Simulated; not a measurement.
Reactions of CH6FGeN, SMILES `[NH2][GeH2][CH2]F`.

Gas-phase electronic energies from the program, PBE0-D4/def2-TZVP geometries. CCSD(T)/CBS adds triple-zeta CCSD(T) − MP2 to the extrapolated MP2 energy (def2 sets, frozen cores). This one scheme is used for every species. Double bonds are as drawn, so ΔE can hold a change between cis and trans. Elements past krypton have def2 core potentials. For Br, Ge, Sn outer-core shells are correlated without core-valence functions, which leaves a few kJ/mol of doubt a bond. Scalar relativity is left out up to krypton. One conformer a species, not always the lowest.

Q: Order these by ΔE at CCSD(T)/CBS, lowest first. (Estimate.)
A. `[NH2][GeH2][CH2]F` + `C=CBCl` → `C=[CH][GeH2][CH2]F` + `NBCl`
B. `[NH2][GeH2][CH2]F` + `N[SiH](F)[O][SnH3]` → `[NH2][GeH2][O][SiH](N)F` + `F[CH2][SnH3]`
C. `[NH2][GeH2][CH2]F` + `[SiH3]NC=S` → `[NH2][GeH2][CH]=S` + `FCN[SiH3]`
D. `[NH2][GeH2][CH2]F` + `[OH][Al]([OH])[SH]` → `F[CH2][GeH2][SH]` + `[NH2][Al]([OH])[OH]`
E. `[NH2][GeH2][CH2]F` + `C[O][Al]([OH])[Br]` → `[NH2][GeH]([OH])[CH2]F` + `C[O][AlH][Br]`
F. `[NH2][GeH2][CH2]F` + `[SiH3]/N=C/Cl` → `F[CH2][GeH2][Cl]` + `N/C=N/[SiH3]`
G. `[NH2][GeH2][CH2]F` + `N=CO` → `O/C=N/CF` + `[NH2][GeH3]`

A: F (-113.1 kJ/mol), A (-95.0 kJ/mol), D (-23.6 kJ/mol), B (-9.5 kJ/mol), G (+9.5 kJ/mol), C (+35.8 kJ/mol), E (+86.9 kJ/mol).

Largest T1 diagnostic: 0.017, for `[SiH3]NC=S`.

Wall-clock times of runs on species here (6 to 13 atoms): PBE0-D4/def2-TZVP relaxation (22 runs), 8 s to 2.1 min each on 2 to 4 threads, plus one NVIDIA H100 GPU for 2 of the runs; PBE0-D4/def2-TZVP vibrational analysis (15 runs), 23 s to 3.1 min each on 2 to 4 threads. They ran on various AMD EPYC, Arm Neoverse and Intel Xeon processors (where recorded). Some hosts and some GPUs were shared, so the times are rough. The program was a development build.
